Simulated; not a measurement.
Born–Oppenheimer molecular dynamics of C3H12BN (17 atoms, charge 0, multiplicity 1). It starts at the highest image of a converged band. Of that band: The profile has 2 maxima (images 3, 5) with wells between them (image 4): this band takes more than one step, which may be the mechanism or a detour left from its start path. Neighbouring images differ by up to 2.4 eV, so the band resolves the path poorly. A vibrational analysis at the climbing image gives one clearly imaginary mode, 1671i cm⁻¹: a first-order saddle point.

All numbers below come from RKS BHLYP/6-31G.

```yaml
ensemble: NVE (velocity Verlet)
time_step: 0.5 fs
steps_asked: 200
starting_velocities_drawn_for: 300 K
seed: 6433
```

Frames 0.5 fs apart, positions in Å.

Velocities at 25.0 fs (Å/ps):

```
B 7.07 -7.52 7.38
N 9.62 2.21 -9.92
C -4.58 -1.08 -2.12
C -3.41 5.18 3.22
H 17.27 15.04 10.88
H -9.84 -15.55 -16.14
H 96.43 -52.13 33.95
C -11.16 -0.19 3.44
H -10.27 -3.04 -15.43
H -9.63 4.86 6.34
H -25.34 -4.65 -24.25
H -25.27 14.51 -2.00
H 2.97 -3.89 -0.37
H 2.92 19.04 16.24
H 12.39 -8.27 -8.14
H -26.33 20.19 0.29
H -6.67 17.27 3.18
```

```xyz
17
Properties=species:S:1:pos:R:3 time_fs=25.0 energy_less_start_eV=-0.807 T=711
B -0.735 -0.612 0.877
N 0.076 0.342 -0.462
C -0.237 -0.108 -1.852
C 0.115 1.784 -0.204
H -1.565 -1.184 0.219
H -1.292 0.236 1.533
H 1.011 0.230 -0.499
C 0.510 -1.228 1.465
H -0.111 -1.183 -1.833
H -1.186 0.175 -2.263
H 0.503 0.332 -2.546
H 0.802 2.280 -0.932
H -0.802 2.358 -0.326
H 0.446 1.837 0.820
H 0.550 -2.124 2.078
H 1.148 -1.421 0.529
H 1.038 -0.497 2.063
17
Properties=species:S:1:pos:R:3 time_fs=25.5 energy_less_start_eV=-0.963 T=791
B -0.732 -0.616 0.881
N 0.081 0.344 -0.467
C -0.239 -0.108 -1.853
C 0.114 1.787 -0.202
H -1.556 -1.177 0.225
H -1.296 0.229 1.525
H 1.064 0.202 -0.481
C 0.505 -1.229 1.467
H -0.117 -1.184 -1.841
H -1.192 0.177 -2.259
H 0.490 0.330 -2.557
H 0.789 2.287 -0.932
H -0.801 2.355 -0.326
H 0.448 1.847 0.828
H 0.556 -2.129 2.073
H 1.135 -1.411 0.532
H 1.035 -0.488 2.065
17
Properties=species:S:1:pos:R:3 time_fs=26.0 energy_less_start_eV=-0.972 T=797
B -0.729 -0.619 0.884
N 0.085 0.345 -0.472
C -0.241 -0.108 -1.854
C 0.112 1.790 -0.201
H -1.547 -1.171 0.230
H -1.301 0.222 1.517
H 1.119 0.170 -0.461
C 0.500 -1.229 1.468
H -0.123 -1.185 -1.849
H -1.199 0.180 -2.254
H 0.477 0.326 -2.568
H 0.777 2.293 -0.930
H -0.801 2.351 -0.325
H 0.450 1.859 0.836
H 0.560 -2.133 2.068
H 1.121 -1.403 0.538
H 1.033 -0.479 2.066
17
Properties=species:S:1:pos:R:3 time_fs=26.5 energy_less_start_eV=-0.870 T=746
B -0.727 -0.622 0.887
N 0.090 0.346 -0.478
C -0.243 -0.109 -1.855
C 0.110 1.794 -0.200
H -1.538 -1.168 0.235
H -1.306 0.215 1.509
H 1.170 0.138 -0.438
C 0.496 -1.230 1.470
H -0.129 -1.187 -1.858
H -1.207 0.182 -2.247
H 0.464 0.323 -2.578
H 0.765 2.298 -0.926
H -0.803 2.344 -0.324
H 0.452 1.871 0.842
H 0.562 -2.138 2.063
H 1.107 -1.396 0.547
H 1.031 -0.469 2.068
17
Properties=species:S:1:pos:R:3 time_fs=27.0 energy_less_start_eV=-0.713 T=667
B -0.725 -0.624 0.889
N 0.095 0.347 -0.483
C -0.245 -0.109 -1.857
C 0.108 1.797 -0.199
H -1.529 -1.167 0.239
H -1.310 0.210 1.502
H 1.214 0.105 -0.415
C 0.493 -1.231 1.472
H -0.137 -1.188 -1.867
H -1.216 0.184 -2.238
H 0.450 0.319 -2.588
H 0.753 2.303 -0.921
H -0.806 2.337 -0.322
H 0.454 1.885 0.847
H 0.563 -2.143 2.058
H 1.094 -1.390 0.560
H 1.029 -0.461 2.068
17
Properties=species:S:1:pos:R:3 time_fs=27.5 energy_less_start_eV=-0.552 T=585
B -0.724 -0.625 0.891
N 0.100 0.349 -0.488
C -0.247 -0.109 -1.858
C 0.107 1.800 -0.197
H -1.522 -1.168 0.243
H -1.314 0.206 1.496
H 1.250 0.074 -0.392
C 0.491 -1.232 1.474
H -0.144 -1.189 -1.877
H -1.226 0.185 -2.227
H 0.438 0.314 -2.597
H 0.743 2.308 -0.915
H -0.813 2.328 -0.319
H 0.455 1.900 0.850
H 0.563 -2.149 2.052
H 1.081 -1.386 0.574
H 1.027 -0.454 2.068
17
Properties=species:S:1:pos:R:3 time_fs=28.0 energy_less_start_eV=-0.419 T=518
B -0.724 -0.627 0.893
N 0.106 0.350 -0.494
C -0.249 -0.110 -1.860
C 0.106 1.804 -0.196
H -1.515 -1.172 0.245
H -1.319 0.203 1.490
H 1.274 0.044 -0.369
C 0.489 -1.233 1.476
H -0.153 -1.190 -1.886
H -1.237 0.187 -2.215
H 0.425 0.310 -2.605
H 0.734 2.313 -0.909
H -0.822 2.318 -0.316
H 0.456 1.915 0.850
H 0.561 -2.154 2.046
H 1.071 -1.385 0.589
H 1.025 -0.448 2.068
17
Properties=species:S:1:pos:R:3 time_fs=28.5 energy_less_start_eV=-0.339 T=477
B -0.724 -0.628 0.894
N 0.113 0.351 -0.499
C -0.250 -0.110 -1.862
C 0.105 1.807 -0.195
H -1.510 -1.179 0.245
H -1.323 0.202 1.485
H 1.288 0.018 -0.347
C 0.488 -1.234 1.478
H -0.162 -1.190 -1.895
H -1.248 0.188 -2.200
H 0.414 0.305 -2.614
H 0.727 2.319 -0.902
H -0.833 2.307 -0.312
H 0.456 1.931 0.848
H 0.557 -2.159 2.041
H 1.063 -1.385 0.604
H 1.022 -0.444 2.067
17
Properties=species:S:1:pos:R:3 time_fs=29.0 energy_less_start_eV=-0.326 T=471
B -0.724 -0.628 0.895
N 0.120 0.352 -0.504
C -0.252 -0.109 -1.863
C 0.104 1.811 -0.194
H -1.505 -1.188 0.244
H -1.327 0.203 1.481
H 1.290 -0.006 -0.327
C 0.488 -1.236 1.482
H -0.171 -1.190 -1.904
H -1.258 0.189 -2.184
H 0.403 0.301 -2.622
H 0.722 2.325 -0.896
H -0.847 2.294 -0.307
H 0.456 1.946 0.844
H 0.552 -2.164 2.036
H 1.058 -1.387 0.617
H 1.019 -0.442 2.065
17
Properties=species:S:1:pos:R:3 time_fs=29.5 energy_less_start_eV=-0.387 T=502
B -0.726 -0.628 0.895
N 0.129 0.352 -0.508
C -0.254 -0.109 -1.865
C 0.103 1.814 -0.192
H -1.502 -1.201 0.242
H -1.332 0.204 1.478
H 1.280 -0.025 -0.309
C 0.488 -1.237 1.485
H -0.180 -1.190 -1.912
H -1.268 0.189 -2.165
H 0.393 0.297 -2.630
H 0.719 2.333 -0.890
H -0.863 2.281 -0.303
H 0.455 1.962 0.838
H 0.546 -2.169 2.031
H 1.057 -1.392 0.628
H 1.016 -0.442 2.062
17
Properties=species:S:1:pos:R:3 time_fs=30.0 energy_less_start_eV=-0.522 T=571
B -0.727 -0.627 0.896
N 0.137 0.352 -0.513
C -0.255 -0.109 -1.867
C 0.102 1.817 -0.191
H -1.500 -1.215 0.238
H -1.336 0.208 1.476
H 1.260 -0.040 -0.293
C 0.489 -1.239 1.489
H -0.190 -1.190 -1.920
H -1.277 0.189 -2.145
H 0.384 0.294 -2.639
H 0.718 2.341 -0.885
H -0.880 2.266 -0.297
H 0.454 1.976 0.830
H 0.538 -2.174 2.027
H 1.061 -1.399 0.636
H 1.012 -0.444 2.060
17
Properties=species:S:1:pos:R:3 time_fs=30.5 energy_less_start_eV=-0.716 T=670
B -0.730 -0.626 0.895
N 0.146 0.353 -0.517
C -0.257 -0.109 -1.869
C 0.101 1.820 -0.190
H -1.498 -1.232 0.234
H -1.340 0.212 1.475
H 1.228 -0.051 -0.280
C 0.490 -1.240 1.494
H -0.201 -1.190 -1.927
H -1.286 0.189 -2.123
H 0.376 0.291 -2.648
H 0.719 2.351 -0.881
H -0.897 2.249 -0.292
H 0.452 1.991 0.822
H 0.529 -2.178 2.025
H 1.068 -1.409 0.641
H 1.008 -0.448 2.058
```

Of the whole run (100 fs, mean temperature of the second half 697 K): The conserved energy stayed within 0.88 meV per atom of its start (net change -0.54 meV per atom), so the integration is sound. The system heated up, since it started high on the potential surface and ran downhill. A run of 0.1 ps of so small a system gives no equilibrium averages. The orbitals stay closed-shell, which can raise the energy where a bond breaks towards radicals; this wasn't checked here. Limits of this set-up: no polarisation functions.

The run took 9.6 min on 1 thread of Intel(R) Xeon(R) 6975P-C (Granite Rapids) (shared host), peak memory 0.18 GiB.
